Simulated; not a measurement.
All-electron atom: Np21+ in [Xe] 4f14 5d4.

Calculated with a radial shooting solver on a logarithmic mesh with Libxc functionals: Dirac Kohn-Sham, relativistic LDA (MacDonald-Vosko exchange, VWN5 correlation), spin-unpolarised, spherical densities, finite nucleus; open shells fill j = l - 1/2 first; Fermi nuclear charge, rms radius 5.7436 fm.

Energy parts (hartree):
part                       energy
total                 -28620.8236
kinetic                35064.2836
electron-nucleus      -72698.0124
Hartree                 9397.1139
exchange-correlation    -384.2087

Orbitals (lengths in bohr, moments of r in powers of bohr; r(90%) holds 90 % of the orbital's charge):
orbital  occ.  eigenvalue (hartree)  <1/r>  r(90%)
1s1/2       2             -4346.452  124.1  0.0250
2s1/2       2             -830.0766  31.47  0.0885
2p1/2       2             -802.4961  31.43  0.0765
2p3/2       4             -656.4265  23.00  0.0902
3s1/2       2             -223.2190  11.46   0.215
3p1/2       2             -210.4625  11.37   0.206
3p3/2       4             -176.6263  9.139   0.232
3d3/2       4             -156.1771  9.051   0.207
3d5/2       6             -149.2983  8.602   0.214
4s1/2       2             -69.63243  4.935   0.451
4p1/2       2             -63.81352  4.831   0.453
4p3/2       4             -54.85861  4.059   0.503
4d3/2       4             -45.50653  3.889   0.509
4d5/2       6             -43.84417  3.732   0.524
4f5/2       6             -31.49121  3.484   0.525
4f7/2       8             -31.04622  3.425   0.532
5s1/2       2             -27.68468  2.288   0.887
5p1/2       2             -25.30032  2.196   0.917
5p3/2       4             -22.85564  1.929    1.00
5d3/2       4             -19.17271  1.774    1.08
5d5/2       0             -18.74773  1.723    1.10
6s1/2       0             -14.65288  1.263    1.54
6p1/2       0             -13.60549  1.213    1.60
6p3/2       0             -12.66082  1.106    1.72

The highest occupied level is 5d3/2 at -521.72 eV. The electron density at the nucleus is 6.632e+06 e/bohr^3. Summed over all electrons, <r^2> = 11.47 bohr^2, which gives a Langevin (diamagnetic) susceptibility term of -9.08 x 10^-6 cm^3/mol. The density falls to 0.001 e/bohr^3 at r = 1.72 bohr.

Timing: the calculation behind this took 0.14 s on one thread (processor not recorded).
